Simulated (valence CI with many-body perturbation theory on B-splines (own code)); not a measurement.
## E1 line list for Ds LXXVII

Computed by valence CI with perturbative core correlation (CI+MBPT): six valence electrons over a frozen Dirac-Fock core [Ar] 3d10, radial functions for each j: 9 s, 9 p, 8 d, 6 f, 3 g, 1 h, with the one-electron correlation potential Σ1, the two-electron term Σ2, the three-electron term Σ3, Breit, model QED; selected CI, second order for the rest, scaled by the run's own slope (own B-spline code, finite nucleus).

No measured spectrum was set against this ion. As an estimate, large intervals hold to a few tenths of a per cent, small ones and those within an open d or f shell to about a per cent. Among the levels kept, up to 900 cm⁻¹ of a level comes from second order outside the variational space, and about a tenth of that is noise between levels of different J, which matters for small intervals.

Lines 51 to 100 of 171 in falling wavelength, among levels below 9404.7 × 10³ cm⁻¹, chosen from the strongest by gf and those to the six lowest levels. Wavelengths and rates use the calculated energies. Electric multipoles are in the length gauge with retardation, E1 and E2 with the static RPA response of the core. Weak lines are less certain than strong ones. Lines between different terms over intervals too small for the method are left out, as are lines whose strength nearly cancels. The highest levels of a list are the least certain.

Levels are named by their leading jj configuration (3d3/2^4 stands for four electrons in 3d with j = 3/2), which in mixed levels can hold well under half, so a name can repeat and another be missing. Letters in brackets count levels of one name in rising energy.

| λ vac (nm) | Upper | Lower | A (s⁻¹) | log gf | Branch % |
| --- | --- | --- | --- | --- | --- |
| 4.074 | (4s^2 4p1/2^2 4p3/2 4f5/2) J=1 | (4s^2 4p1/2^2 4p3/2 4d5/2) J=1 | 1.41e+10 | -1.98 | 0.9 |
| 4.071 | (4s^2 4p1/2^2 4d3/2 4f5/2) J=2 | (4s^2 4p1/2^2 4d3/2 4d5/2) J=1 | 5.42e+09 | -2.17 | 0.4 |
| 4.069 | (4s^2 4p1/2^2 4d3/2 4d5/2) J=4 | (4s^2 4p1/2^2 4p3/2 4d5/2) J=4 | 8.19e+10 | -0.74 | 16.4 |
| 4.064 | (4s^2 4p1/2^2 4d3/2 4f5/2) J=1 | (4s^2 4p1/2^2 4p3/2 4f5/2) J=1 | 2.86e+10 | -1.67 | 1.1 |
| 4.063 | (4s^2 4p1/2 4p3/2^2 4d3/2) J=2 [b] | (4s^2 4p1/2 4p3/2^3) J=1 | 6.03e+09 | -2.13 | 0.3 |
| 4.054 | (4s^2 4p1/2^2 4d3/2 4d5/2) J=1 | (4s^2 4p1/2^2 4p3/2 4d5/2) J=2 | 5.87e+10 | -1.36 | 2.8 |
| 4.050 | (4s^2 4p1/2^2 4d3/2^2) J=0 | (4s^2 4p1/2^2 4p3/2 4d3/2) J=1 | 1.79e+11 | -1.36 | 100.0 |
| 4.024 | (4s^2 4p1/2^2 4d3/2 4f5/2) J=4 | (4s^2 4p1/2^2 4d3/2 4d5/2) J=4 | 6.87e+10 | -0.82 | 65.4 |
| 4.024 | (4s^2 4p1/2^2 4p3/2 4f5/2) J=2 | (4s^2 4p1/2^2 4p3/2 4d5/2) J=3 | 1.86e+10 | -1.65 | 1.0 |
| 4.020 | (4s^2 4p1/2^2 4d3/2 4f5/2) J=1 | (4s^2 4p1/2^2 4p3/2 4f5/2) J=2 | 6.72e+10 | -1.31 | 2.7 |
| 4.001 | (4s^2 4p1/2^2 4d3/2 4f5/2) J=2 | (4s^2 4p1/2^2 4d3/2 4d5/2) J=2 | 1.43e+10 | -1.77 | 1.0 |
| 3.988 | (4s^2 4p1/2^2 4d3/2 4f5/2) J=4 | (4s^2 4p1/2^2 4d3/2 4d5/2) J=3 | 7.97e+09 | -1.77 | 7.6 |
| 3.974 | (4s^2 4p1/2 4p3/2^2 4d3/2) J=3 [b] | (4s^2 4p1/2 4p3/2^3) J=2 | 8.81e+09 | -1.84 | 0.0 |
| 3.907 | (4s^2 4p1/2^2 4d3/2 4f5/2) J=2 | (4s^2 4p1/2^2 4d3/2 4d5/2) J=3 | 2.24e+10 | -1.59 | 1.6 |
| 3.847 | (4s^2 4p1/2^2 4d3/2 4f5/2) J=3 | (4s^2 4p1/2^2 4d3/2 4d5/2) J=2 | 1.39e+09 | -2.66 | 0.1 |
| 3.840 | (4s^2 4p1/2 4p3/2^2 4d3/2) J=2 [c] | (4s^2 4p1/2 4p3/2^3) J=1 | 9.23e+09 | -1.99 | 0.0 |
| 3.815 | (4s^2 4p1/2^2 4p3/2 4f5/2) J=2 | (4s^2 4p1/2^2 4p3/2 4d5/2) J=2 | 1.27e+10 | -1.86 | 0.7 |
| 3.792 | (4s^2 4p1/2^2 4d3/2 4f5/2) J=3 | (4s^2 4p1/2^2 4d3/2 4d5/2) J=4 | 1.10e+09 | -2.78 | 0.0 |
| 3.784 | (4s^2 4p1/2^2 4d3/2 4f5/2) J=1 | (4s^2 4p1/2^2 4d3/2 4d5/2) J=1 | 2.58e+10 | -1.78 | 1.0 |
| 3.775 | (4s^2 4p1/2^2 4p3/2 4f5/2) J=1 | (4s^2 4p1/2^2 4p3/2 4d5/2) J=2 | 9.46e+09 | -2.22 | 0.6 |
| 3.771 | (4s^2 4p1/2^2 4d3/2 4f7/2) J=4 | (4s^2 4p1/2^2 4p3/2 4f5/2) J=4 | 2.84e+09 | -2.26 | 0.4 |
| 3.759 | (4s^2 4p1/2^2 4d3/2 4f5/2) J=3 | (4s^2 4p1/2^2 4d3/2 4d5/2) J=3 | 4.71e+09 | -2.16 | 0.2 |
| 3.708 | (4s^2 4p1/2^2 4d3/2 4f7/2) J=3 | (4s^2 4p1/2^2 4p3/2 4f5/2) J=4 | 7.60e+09 | -1.96 | 1.0 |
| 3.674 | (4s^2 4p1/2^2 4d3/2 4f7/2) J=5 | (4s^2 4p1/2^2 4p3/2 4f5/2) J=4 | 2.31e+10 | -1.29 | 3.5 |
| 3.595 | (4s^2 4p1/2^2 4d3/2 4f7/2) J=4 | (4s^2 4p1/2^2 4p3/2 4f5/2) J=3 | 2.04e+10 | -1.45 | 2.8 |
| 3.590 | (4s^2 4p1/2^2 4p3/2 4f5/2) J=4 | (4s^2 4p1/2^2 4p3/2 4d5/2) J=4 | 2.10e+09 | -2.44 | 0.1 |
| 3.586 | (4s^2 4p1/2^2 4d3/2 4f7/2) J=3 | (4s^2 4p1/2^2 4p3/2 4f5/2) J=2 | 1.06e+10 | -1.84 | 1.4 |
| 3.539 | (4s^2 4p1/2^2 4d3/2 4f7/2) J=3 | (4s^2 4p1/2^2 4p3/2 4f5/2) J=3 | 6.84e+09 | -2.05 | 0.9 |
| 3.518 | (4s^2 4p1/2^2 4d3/2 4f7/2) J=2 | (4s^2 4p1/2^2 4p3/2 4f5/2) J=2 | 7.63e+09 | -2.15 | 0.9 |
| 3.486 | (4s^2 4p1/2 4p3/2^2 4d3/2) J=3 [a] | (4s^2 4p1/2^2 4p3/2 4f5/2) J=3 | 9.69e+08 | -2.91 | 0.2 |
| 3.468 | (4s^2 4p1/2^2 4p3/2 4f7/2) J=3 | (4s^2 4p1/2^2 4p3/2 4d5/2) J=3 | 1.15e+11 | -0.84 | 15.0 |
| 3.450 | (4s^2 4p1/2^2 4p3/2 4f7/2) J=4 | (4s^2 4p1/2^2 4p3/2 4d5/2) J=3 | 3.59e+11 | -0.24 | 48.0 |
| 3.406 | (4s^2 4p1/2^2 4p3/2 4f7/2) J=2 | (4s^2 4p1/2^2 4p3/2 4d5/2) J=1 | 4.54e+11 | -0.40 | 60.8 |
| 3.356 | (4s^2 4p1/2^2 4d3/2 4f7/2) J=4 | (4s^2 4p1/2^2 4d3/2 4d5/2) J=4 | 6.75e+10 | -0.99 | 9.2 |
| 3.349 | (4s^2 4p1/2 4p3/2^3) J=2 | (4s^2 4p1/2^2 4p3/2 4d5/2) J=1 | 1.81e+09 | -2.82 | 2.9 |
| 3.348 | (4s^2 4p1/2^2 4d3/2 4f7/2) J=3 | (4s^2 4p1/2^2 4d3/2 4d5/2) J=2 | 4.81e+11 | -0.25 | 62.5 |
| 3.336 | (4s^2 4p1/2^2 4d3/2 4f7/2) J=2 | (4s^2 4p1/2^2 4d3/2 4d5/2) J=1 | 5.73e+11 | -0.32 | 68.4 |
| 3.331 | (4s^2 4p1/2^2 4d3/2 4f7/2) J=4 | (4s^2 4p1/2^2 4d3/2 4d5/2) J=3 | 5.56e+11 | -0.08 | 75.5 |
| 3.311 | (4s^2 4p1/2^2 4p3/2 4f7/2) J=3 | (4s^2 4p1/2^2 4p3/2 4d5/2) J=2 | 6.33e+11 | -0.14 | 82.7 |
| 3.307 | (4s^2 4p1/2^2 4d3/2 4f7/2) J=3 | (4s^2 4p1/2^2 4d3/2 4d5/2) J=4 | 5.29e+09 | -2.22 | 0.7 |
| 3.289 | (4s^2 4p1/2^2 4d3/2 4f7/2) J=2 | (4s^2 4p1/2^2 4d3/2 4d5/2) J=2 | 1.71e+11 | -0.86 | 20.4 |
| 3.282 | (4s^2 4p1/2^2 4d3/2 4f7/2) J=3 | (4s^2 4p1/2^2 4d3/2 4d5/2) J=3 | 1.67e+11 | -0.73 | 21.7 |
| 3.279 | (4s^2 4p1/2^2 4d3/2 4f7/2) J=5 | (4s^2 4p1/2^2 4d3/2 4d5/2) J=4 | 5.35e+11 | -0.02 | 81.0 |
| 3.239 | (4s^2 4p1/2^2 4p3/2 4f7/2) J=5 | (4s^2 4p1/2^2 4p3/2 4d5/2) J=4 | 8.43e+11 | 0.16 | 100.0 |
| 3.234 | (4s^2 4p1/2^2 4p3/2 4f7/2) J=3 | (4s^2 4p1/2^2 4p3/2 4d5/2) J=4 | 4.07e+09 | -2.35 | 0.5 |
| 3.225 | (4s^2 4p1/2^2 4d3/2 4f7/2) J=2 | (4s^2 4p1/2^2 4d3/2 4d5/2) J=3 | 1.05e+10 | -2.09 | 1.3 |
| 3.219 | (4s^2 4p1/2^2 4p3/2 4f7/2) J=4 | (4s^2 4p1/2^2 4p3/2 4d5/2) J=4 | 1.80e+11 | -0.60 | 24.1 |
| 3.195 | (4s^2 4p1/2^2 4p3/2 4f7/2) J=2 | (4s^2 4p1/2^2 4p3/2 4d5/2) J=2 | 2.77e+11 | -0.67 | 37.1 |
| 2.759 | (4s^2 4p1/2^2 4d5/2^2) J=2 | (4s^2 4p1/2^2 4p3/2 4d5/2) J=1 | 1.24e+12 | -0.15 | 30.4 |
| 2.750 | (4s^2 4p1/2^2 4d3/2 4d5/2) J=3 | (4s^2 4p1/2^2 4p3/2 4d3/2) J=3 | 4.70e+11 | -0.43 | 37.3 |

Question: How does gf follow from A for the line at 3.539 nm?

Answer: gf = 1.4992 × (2J+1)_upper × A / σ², with σ = 2825966 cm⁻¹ and 2J+1 = 7: gf = 0.00898.

The calculation behind this needed 19 min of wall time on one thread of Intel Xeon at 2.3 GHz. The host was shared with other jobs.
